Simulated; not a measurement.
`CB[TeH]` + `C[BH][GaH2]` → `C[B]([GaH2])[TeH]` + `BC`  (formal exchange of groups at a Te–B bond)

Calculated with an electronic-structure code (gas phase, PBE0-D4/def2-TZVP geometries, no zero-point term in ΔE). CCSD(T)/CBS is the MP2 limit (def2-TZVPP, def2-QZVPP) plus CCSD(T) − MP2 in def2-TZVPP, frozen cores. This one scheme is used for every species. Functionals use def2-TZVPP. B3LYP here is the variant with VWN-RPA as its local correlation; programs differ in this. Elements past krypton have def2 core potentials. For Ga, Te outer-core shells are correlated without core-valence functions, which leaves a few kJ/mol of doubt a bond. Scalar relativity is left out up to krypton.

(1) Is it downhill or uphill in electronic energy at CCSD(T)/CBS, and by how much? (Best estimate.)

(2) What do these levels give: BLYP-D4, r2SCAN-D4, B3LYP-D4, revPBE, r2SCAN, BHLYP, CAM-B3LYP, RPA@PBE/def2-TZVPP, HF/def2-QZVPP, MP2/def2-QZVPP, SCS-MP2/def2-QZVPP, CCSD/CBS(def2)? (An estimate is asked.)

Largest T1 diagnostic among the species: 0.014.

Answers

(1) Computed: Downhill: ΔE = -0.08 eV.

(2) Computed: BLYP-D4 -0.04, r2SCAN-D4 -0.02, B3LYP-D4 -0.04, revPBE 0.01, r2SCAN -0.01, BHLYP 0.01, CAM-B3LYP 0.02, RPA@PBE/def2-TZVPP -0.07, HF/def2-QZVPP 0.01, MP2/def2-QZVPP -0.11, SCS-MP2/def2-QZVPP -0.09, CCSD/CBS(def2) -0.06 eV.

At CCSD(T), def2-SVP lies +0.03 eV from the extrapolated value and def2-TZVPP +0.02 eV. The D4 term adds −0.06 eV with B3LYP and −0.03 eV with PBE0; it sums over pairs of atoms, weighted by their polarisabilities, and B3LYP, whose exchange is more repulsive, gets the larger term. In def2-TZVPP, CCSD(T) changes the Hartree–Fock value by −0.07 eV (the triples alone add −0.02 eV) and MP2 changes it by −0.11 eV.

Wall times of runs on species here (7 to 10 atoms): BLYP-D4/def2-TZVPP single point (4 runs), 1.7 to 2.6 s each; PBE0-D4/def2-TZVP vibrational analysis (4 runs), 38 s to 3.2 min each. They ran on 2 to 4 threads of various AMD EPYC, Arm Neoverse and Intel Xeon processors (where recorded). Some hosts were shared, and the program was a development build.
